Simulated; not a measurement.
Consider the formal exchange of groups at a C–F bond: `CC(C)(F)S` + SiH₄ → `CC(C)([SiH3])S` + H–F.

Computed with an electronic-structure code on PBE0-D4/def2-TZVP structures; ΔE is electronic, products minus reactants. CCSD(T)/CBS is the MP2 limit (def2-TZVPP, def2-QZVPP) plus CCSD(T) − MP2 in def2-TZVPP, frozen cores. This one scheme is used for every species. DFT in def2-TZVPP. Each species was taken in one conformer, which may not be the lowest.

CCSD(T)/CBS gives -57.3 kJ/mol.

Task: Another level gave -50.1 kJ/mol. Which?
A. PBE0-D4/def2-TZVPP
B. ωB97M-V/def2-TZVPP
C. MP2/def2-TZVPP
D. r2SCAN-D4/def2-TZVPP

Result: A. PBE0-D4 -50.1, ωB97M-V -43.3, r2SCAN-D4 -38.1, MP2/def2-TZVPP -68.6 kJ/mol.

Largest T1 diagnostic among the species: 0.011.

In def2-TZVPP, CCSD(T) changes the Hartree–Fock value by −36.0 kJ/mol (the triples alone add −3.8 kJ/mol) and MP2 changes it by −52.8 kJ/mol. From PBE to PBE0 (25 % exact exchange), in def2-TZVPP and without D4, ΔE moves by −5.1 kJ/mol. The D4 term adds −16.3 kJ/mol with B3LYP and −9.0 kJ/mol with PBE0; it sums over pairs of atoms, weighted by their polarisabilities, and B3LYP, whose exchange is more repulsive, gets the larger term.

B3LYP here is the variant with VWN-RPA as its local correlation; programs differ in this.

CCSD(T)/CBS has its own doubt, a few kJ/mol and more with outer-core shells, so smaller differences from it don't rank the levels.

Wall-clock times of runs on species here (2 to 15 atoms): B97M-V/def2-TZVPP single point (2 runs), 0.45 to 2 s each on 2 threads; MP2/def2-QZVPP single point (2 runs), 6 to 25 s each on 2 to 4 threads, plus one NVIDIA H100 GPU for one of the runs. They ran on AMD EPYC 7R13 or Arm Neoverse V2 (where recorded). Some hosts and some GPUs were shared, so the times are rough. The program was a development build.
